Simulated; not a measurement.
Values are calculated unless marked as measured or tabulated.
Cm IV, configuration [Rn] 5f7. Level of theory: scalar-relativistic Kohn-Sham, PBE, spin-unpolarised, spherical densities, finite nucleus; Fermi nuclear charge, rms radius 5.8153 fm (a radial shooting solver on a logarithmic mesh with Libxc functionals).

Radial electron density D(r) = 4 pi r^2 rho(r):

r (bohr)  D(r) (e/bohr)
0.001256          36.51
0.001451          43.20
0.001676          50.80
0.001951          59.83
0.002253          69.27
0.002602          79.46
0.003005          90.18
0.003498          101.7
0.00404           112.4
0.004666          122.2
0.005432          130.9
0.006273          136.9
0.007245          140.2
0.008367          140.4
0.00974           137.5
0.01125           132.6
0.01299           127.2
0.01512           123.3
0.01747           123.6
0.02017           129.8
0.0233            142.2
0.02712           160.0
0.03132           177.1
0.03617           188.8
0.04211           190.3
0.04863           180.8
0.05616           165.5
0.06486           153.4
0.07551           153.1
0.0872            165.5
0.1007            180.9
0.1172            184.5
0.1354            168.1
0.1564            140.4
0.1806            119.4
0.2102            118.3
0.2428            130.6
0.2804            135.9
0.3264            119.7
0.377             89.72
0.4354            62.69
0.5028            49.01
0.5854            45.56
0.676             43.16
0.7807            36.88
0.9089            28.11
1.05              21.15
1.212             16.43
1.4               12.89
1.63              9.327
1.882             6.064
2.174             3.373
2.531             1.502
2.923            0.5746
3.375            0.1789
3.898           0.04413
4.538          0.007645
5.241          0.001104

D(r) has 4 maxima, at r = 0.00785, 0.0398, 0.112, 0.274 bohr, and minima at 0.0161, 0.0703, 0.196 bohr, inside which lie 1.83, 10.79, 30.16 electrons.

Time and hardware: the calculation behind this took 0.22 s of wall time on one thread (processor not recorded).
